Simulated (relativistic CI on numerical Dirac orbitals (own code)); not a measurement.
**Calculated levels, Sg⁶¹⁺**

These numbers are calculated, not measured: Dirac-Coulomb-Breit CI, KLI orbitals optimised for each configuration, model QED (radiative potential, 1s self-energy scaled to tabulated hydrogen-like ionisation energies), unscaled Slater integrals (own radial code, finite nucleus).

Configuration list (outside the closed core [Ar] 3d10): 4s²4p⁶4d⁹, 4s²4p⁶4d⁸4f, 4s²4p⁵4d¹⁰, 4s²4p⁵4d⁹4f, 4s4p⁶4d¹⁰, 4s4p⁶4d⁹4f, 4s²4p⁶4d⁸5s, 4s²4p⁶4d⁷4f5s, 4s²4p⁶4d⁸5p, 4s²4p⁵4d⁹5s, 4s²4p⁶4d⁸5f, 4s²4p⁶4d⁷5s5p, 4p⁶4d¹⁰4f, 4s²4p⁵4d⁹5d, 4s²4p⁶4d⁸6p, 4p⁶4d¹⁰5p, 4p⁶4d⁹4f², 4p⁶4d⁸4f³, 4p⁵4d¹⁰4f², 4p⁵4d⁹4f³, 4p⁶4d⁸4f²5s, 4s²4p⁶4d⁷5s², 4s²4p⁶4d⁶4f5s², 4s²4p⁵4d⁷4f5s², 4s4p⁶4d⁷4f5s², 4p⁶4d¹⁰5s, 4p⁵4d¹⁰4f5s. Double excitations out of closed p, d and f shells are left out; levels of such configurations are missing from the list, as are those of other unlisted configurations, and high levels can miss mixing partners. These lack a partner that the ground configuration has and come out too high: 4s²4p⁶4d⁸5p, 4s²4p⁵4d⁹5s, 4s²4p⁶4d⁸5f, 4s²4p⁵4d⁹5d, 4s²4p⁶4d⁸6p.

The lowest level is 4s²4p⁶4d⁹ ²D5/2, with 100 % of that term; Hund's rules for 4s²4p⁶4d⁹ give ²D with J = 5/2, in agreement.

```tsv
No.	Configuration	Term	J	E (eV)	%	Lifetime (s)
1	4s²4p⁶4d⁹	²D	5/2	0.000	100	
2	4s²4p⁶4d⁹	²D	3/2	114.534	100	7.95e-08
3	4d⁸(1D)4f	²F°	5/2	346.120	29	4.97e-10
4	4d⁸(3F)4f	⁴P°	3/2	348.765	35	5.50e-11
5	4d⁸(3F)4f	⁴F°	7/2	349.957	38	1.91e-10
6	4d⁸(3F)4f	²I°	13/2	352.800	46	
7	4d⁸(3F)4f	⁴G°	9/2	354.840	32	4.01e-04
8	4d⁸(1D)4f	²F°	5/2	355.632	38	1.87e-09
9	4d⁸(3F)4f	⁴H°	11/2	357.113	35	2.54e-03
10	4d⁸(1D)4f	²G°	7/2	360.868	34	1.90e-08
11	4d⁸(1D)4f	²D°	3/2	361.956	48	2.92e-09
12	4d⁸(1D)4f	²H°	9/2	365.032	37	3.65e-04
13	4d⁸(1D)4f	²P°	1/2	366.003	50	8.45e-08
14	4d⁸(1S)4f	²F°	5/2	377.559	54	9.75e-09
15	4d⁸(3F)4f	⁴I°	15/2	384.463	82	4.97e-06
16	4d⁸(3F)4f	²P°	1/2	385.266	47	1.91e-09
17	4d⁸(3F)4f	²G°	9/2	385.997	53	1.49e-06
18	4d⁸(3F)4f	⁴H°	13/2	388.441	68	4.59e-06
19	4d⁸(3F)4f	²F°	7/2	391.779	50	1.69e-09
20	4d⁸(1D)4f	²H°	11/2	392.266	47	3.35e-06
21	4d⁸(1D)4f	²P°	3/2	394.064	37	1.02e-11
22	4d⁸(1D)4f	²G°	9/2	398.921	46	2.85e-06
23	4d⁸(1D)4f	²D°	5/2	402.413	48	5.26e-10
24	4d⁸(3F)4f	⁴G°	11/2	402.768	50	2.68e-06
25	4d⁸(3P)4f	²D°	3/2	406.328	38	7.90e-12
26	4d⁸(1S)4f	²F°	7/2	414.472	53	5.74e-10
27	4d⁸(1D)4f	²F°	7/2	415.744	25	7.77e-13
28	4d⁸(1G)4f	²F°	5/2	415.755	27	7.63e-13
29	4s²4p⁵4d¹⁰	²P°	3/2	432.314	60	1.23e-12
30	4d⁸(3P)4f	⁴F°	3/2	457.151	75	2.40e-10
```

Energies count from the lowest computed level; ° marks odd parity; lifetimes are radiative, by E1, M1, E2, M2, E3 decay to levels of this space only; some are left blank where a channel outside the calculation adds to the decay or the decay crosses a small, uncertain gap. Percentages are summed over parent terms; the parents shown are those of the largest component, closed shells are left out there.

The mean weight of the leading LS term, summed over parents, in these 30 levels is 49 %, and that of the leading jj configuration (from the same eigenvectors) 96 %, so jj coupling describes them better and the LS labels are nominal.

At this charge energies of transitions that change n are usually good to better than 1 %, and those within a shell (Δn = 0) to a few per cent.

LS names give the leading component of a level, which can be under half, so a name can repeat, a term be missing and a line seem to break the LS rules.

The run behind this took 4.7 s of wall time on one thread of AMD EPYC 9R45 (Zen 5). The host was shared, so the time is rough.
